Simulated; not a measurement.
The numbers below are computed, except where a source is named.
Species: the berkelium ion Bk4+. Configuration: [Rn] 5f7. Code: a radial shooting solver on a logarithmic mesh with Libxc functionals. Model: non-relativistic Kohn-Sham, exchange-only LDA, spin-polarised, spherical densities, point nucleus; open shells are filled with parallel spins first (spin-orbit coupling, left out, can overturn this in heavy ions); relativity is left out, which matters for an element this heavy. Some entries of the table are withheld. Estimate them.

orbital,occ.,eigenvalue (hartree),<1/r> (bohr^-1)
1s down,1,-4120.031,96.40
1s up,1,-4120.031,96.40
2s up,1,-723.6781,22.91
2s down,1,-723.6726,22.91
2p up,3,-701.6507,22.97
2p down,3,-701.6474,22.97
3s up,1,-186.7184,9.063
3s down,1,-186.6704,9.064
3p up,3,-175.7797,9.034
3p down,3,-175.7350,9.035
3d up,5,-155.2734,8.993
3d down,5,-155.2389,8.994
4s up,1,-49.50198,4.146
4s down,1,-49.47431,4.147
4p up,3,-44.35595,4.075
4p down,3,-44.32724,4.076
4d up,5,-34.71617,3.934
4d down,5,-34.68447,3.935
4f up,7,-21.27582,3.718
4f down,7,-21.23296,3.719
5s up,1,-12.09292,1.964
5s down,1,-11.92011,1.971
5p up,3,-10.02661,1.876
5p down,3,-9.84802,1.883
5d up,5,-6.36788,1.682
5d down,5,-6.17929,1.688
6s up,1,-2.85799,(1)
6s down,1,-2.73853,(2)
6p up,3,-2.23752,(3)
6p down,3,-2.13999,(4)
5f up,7,-2.07523,(5)
5f down,0,-1.89163,(6)

Answer. 
(1) 6s up <1/r> (bohr^-1): 0.8639
(2) 6s down <1/r> (bohr^-1): 0.8456
(3) 6p up <1/r> (bohr^-1): 0.7805
(4) 6p down <1/r> (bohr^-1): 0.7596
(5) 5f up <1/r> (bohr^-1): 1.257
(6) 5f down <1/r> (bohr^-1): 1.244

The run behind this took 0.27 s of wall time on one thread (processor not recorded).
